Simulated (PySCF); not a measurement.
C2H6Cd, triplet (typed; the unrestricted solution is spin-contaminated), geometry from GFN2-xTB (such geometries of metal compounds can be far from the true shape) (a higher spin typed on purpose: for a closed-shell molecule this is an excited state) (all electrons, no relativity), with bond 5-2 at 2.2 times its length.

PySCF was given this input:
```python
from pyscf import gto, scf, dft

mol = gto.M(
    atom='''
Cd   -0.363253    0.078934   -0.416295
C     2.284676    0.019298   -0.082115
H     2.508352   -0.919164    0.402145
H     2.510686    0.887620    0.519712
H     3.075917    0.164243   -2.323725
C    -0.426408   -0.421257    2.207374
H    -0.763160   -1.449641    2.229795
H    -1.166504    0.291491    2.548365
H     0.552831   -0.272547    2.631630
''',
    basis='3-21g',
    charge=0,
    spin=2,
    verbose=3,
)

mf = dft.UKS(mol)
mf.xc = 'pbe0'
mf.kernel()
mo_i, mo_e, stable_i, stable_e = mf.stability(internal=True, external=False, return_status=True, nroots=6, tol=1e-6)
print('internally stable:', stable_i, ' externally stable:', stable_e)
if not stable_i:
    umf = mf.copy()
    umf.scf_summary = {}
    umf.kernel(umf.make_rdm1(mo_i, mf.mo_occ))
```

Problem. Estimate the number of basis functions that PBE0/3-21G in PySCF returns for this input.

Solution. 66

Problem. Estimate the total energy that PBE0/3-21G returns for this input.

Solution. -5520.935962 Ha

Problem. Estimate the HOMO energy that PBE0/3-21G returns for this input.

Solution. -4.56 eV

Problem. What dipole moment does PBE0/3-21G give?

Solution. 1.84 D

Problem. Estimate the Mulliken (on the basis functions themselves) charges in atom order that PBE0/3-21G returns for this input.

Solution. Cd1 0.13, C2 -0.51, H3 0.22, H4 0.22, H5 0.00, C6 -0.74, H7 0.23, H8 0.23, H9 0.22

Problem. What nuclear repulsion energy does PBE0/3-21G give?

Solution. 190.0143 Eh

These values belong to the state on which the SCF converged, which isn't shown to be the lowest.

Problem. Roughly what does it cost on one core?

Solution. about 90 core-seconds (a rough figure).
